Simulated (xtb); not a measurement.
C2F3O2, charge -1, singlet, geometry from GFN2-xTB (a state made from the parent by changing its charge), atoms displaced at random by about 0.06 Å a coordinate; GFN2-xTB (xtb).

A correct input:

The xtb input:
```
$ xtb mol.xyz --gfn 2 --chrg -1 --uhf 0 --opt --json

# file mol.xyz
7

O      1.37707225    -1.28275319     0.27694730
C      1.06382626    -0.10595560    -0.05464789
O      1.64627122     0.95054722    -0.15442258
C     -0.52313118     0.07393467     0.00939183
F     -1.17729794    -0.37463360     1.01798448
F     -0.92851434     1.34128648    -0.20444083
F     -1.19846064    -0.48932009    -1.12308030
```

It converges to -26.88003 Eh.

Edit:
```diff
-$ xtb mol.xyz --gfn 2 --chrg -1 --uhf 0 --opt --json
+$ xtb mol.xyz --gfn 3 --chrg -1 --uhf 0 --opt --json
```

**Question.** What happens when this is run?

**Answer.** --gfn 3 names no method. The program accepts it and gives the same energy as the correct input, -26.88003 Eh, so here the slip does no harm.

Edit:
```diff
-$ xtb mol.xyz --gfn 2 --chrg -1 --uhf 0 --opt --json
+$ xtb mol.xyz --gfn 2 --chrg -1 --uhf 0 --opt --cycles 2 --json
```

**Question.** What happens when this is run?

**Answer.** --cycles 2 stops the optimiser early. The run doesn't converge: `*** FAILED TO CONVERGE GEOMETRY OPTIMIZATION IN 2 ITERATIONS ***`.

Edit:
```diff
-$ xtb mol.xyz --gfn 2 --chrg -1 --uhf 0 --opt --json
+$ xtb mol.xyz --gfn 2 --chrg -1 --uhf 0 --opt --optimise --json
```

**Question.** What happens when this is run?

**Answer.** An option is misspelt. The program ignores the option; the run is otherwise unchanged.
